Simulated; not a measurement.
Polarisabilities and homonuclear dispersion coefficients (atomic units). Method: scalar-relativistic Kohn-Sham, exchange-only LDA, spin-polarised, spherical densities, finite nucleus; open shells are filled with parallel spins first (spin-orbit coupling, left out, can overturn this in heavy ions); Fermi nuclear charge, rms radius of each element as measured or else 0.836 A^(1/3) + 0.57 fm; computed with a radial shooting solver on a logarithmic mesh with Libxc functionals. Response by self-consistent Sternheimer equations with the Hartree and adiabatic exchange-only LDA kernel, the relativistic mass of each level held fixed and spin-orbit coupling left out. For heavy and open-shell atoms this level of theory can miss by tens of per cent. "Uncoupled" leaves out the induced potential. Quadrupole and octupole values are given only where no p, d or f shell is open.

| species | configuration | alpha1 (bohr^3) | alpha1, uncoupled | alpha2 (bohr^5) | alpha3 (bohr^7) | C6 | C8 | recommended alpha1 |
|---|---|---|---|---|---|---|---|---|
| O2+ | [He] 2s2 2p2 | 1.795 | 2.551 | - | - | 2.416 | - | - |
| Ag+ | [Kr] 4d10 | 11.39 | 18.20 | 82.53 | 548.0 | 68.87 | 1649 | - |
| Pm+ | [Xe] 4f5 6s1 | 85.50 | 146.1 | - | - | 784.9 | - | - |
| Cm | [Rn] 5f7 6d1 7s2 | 144.9 | 290.5 | - | - | 2214 | - | 144 +/- 25 |
| Cs | [Xe] 6s1 | 422.8 | 525.3 | 15390 | 616300 | 7387 | 1447000 | 400.9 +/- 0.7 |
| Cm3+ | [Rn] 5f7 | 8.649 | 18.67 | - | - | 62.54 | - | - |
| Ca | [Ar] 4s2 | 160.6 | 311.8 | 3822 | 106600 | 2219 | 274100 | 160.8 +/- 4 |
| Er+ | [Xe] 4f12 6s1 | 63.33 | 100.4 | - | - | 506.2 | - | - |

Recommended values: Schwerdtfeger and Nagle, table of static dipole polarisabilities (2023 update), measured or computed.

Timing: 8 timed runs behind this needed 0.43 to 6.9 s of wall time each (median 3.2 s), on one thread (processor not recorded).
